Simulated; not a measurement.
The numbers below are computed, except where a source is named.
All-electron atom: Rb0.5+ in [Kr] 5s(up 0.5, down 0) (fractional occupations, a model configuration).

Code: a radial shooting solver on a logarithmic mesh with Libxc functionals. Model: scalar-relativistic Kohn-Sham, r2SCAN, spin-polarised, spherical densities, finite nucleus; meta-GGA in the generalised Kohn-Sham scheme; Fermi nuclear charge, rms radius 4.2036 fm.

Energy parts (hartree):
total: -2981.62104
kinetic: 3053.74008
electron-nucleus: -7181.75121
Hartree: 1247.43434
exchange-correlation: -101.04425

Orbitals (lengths in bohr, moments of r in powers of bohr):
[
 {"orbital": "1s up", "occ.": "1", "eigenvalue (hartree)": "-553.9467", "<1/r>": "37.87"},
 {"orbital": "1s down", "occ.": "1", "eigenvalue (hartree)": "-553.9466", "<1/r>": "37.87"},
 {"orbital": "2s up", "occ.": "1", "eigenvalue (hartree)": "-74.46172", "<1/r>": "8.449"},
 {"orbital": "2s down", "occ.": "1", "eigenvalue (hartree)": "-74.46164", "<1/r>": "8.449"},
 {"orbital": "2p up", "occ.": "3", "eigenvalue (hartree)": "-65.93744", "<1/r>": "8.240"},
 {"orbital": "2p down", "occ.": "3", "eigenvalue (hartree)": "-65.93735", "<1/r>": "8.240"},
 {"orbital": "3s up", "occ.": "1", "eigenvalue (hartree)": "-11.30617", "<1/r>": "2.815"},
 {"orbital": "3s down", "occ.": "1", "eigenvalue (hartree)": "-11.30596", "<1/r>": "2.815"},
 {"orbital": "3p up", "occ.": "3", "eigenvalue (hartree)": "-8.54040", "<1/r>": "2.656"},
 {"orbital": "3p down", "occ.": "3", "eigenvalue (hartree)": "-8.54017", "<1/r>": "2.656"},
 {"orbital": "3d up", "occ.": "5", "eigenvalue (hartree)": "-3.98457", "<1/r>": "2.388"},
 {"orbital": "3d down", "occ.": "5", "eigenvalue (hartree)": "-3.98429", "<1/r>": "2.388"},
 {"orbital": "4s up", "occ.": "1", "eigenvalue (hartree)": "-1.31351", "<1/r>": "0.9139"},
 {"orbital": "4s down", "occ.": "1", "eigenvalue (hartree)": "-1.31263", "<1/r>": "0.9133"},
 {"orbital": "4p up", "occ.": "3", "eigenvalue (hartree)": "-0.70687", "<1/r>": "0.7689"},
 {"orbital": "4p down", "occ.": "3", "eigenvalue (hartree)": "-0.70559", "<1/r>": "0.7701"},
 {"orbital": "5s up", "occ.": "0.5", "eigenvalue (hartree)": "-0.15398", "<1/r>": "0.2535"}
]

The highest occupied level is 5s up at -4.190 eV. The density falls to 0.001 e/bohr^3 at r = 4.00 bohr. Summed over all electrons, <r^2> = 45.18 bohr^2, which gives a Langevin (diamagnetic) susceptibility term of -35.8 x 10^-6 cm^3/mol.

The run behind this took 0.28 s of wall time on one thread (processor not recorded).
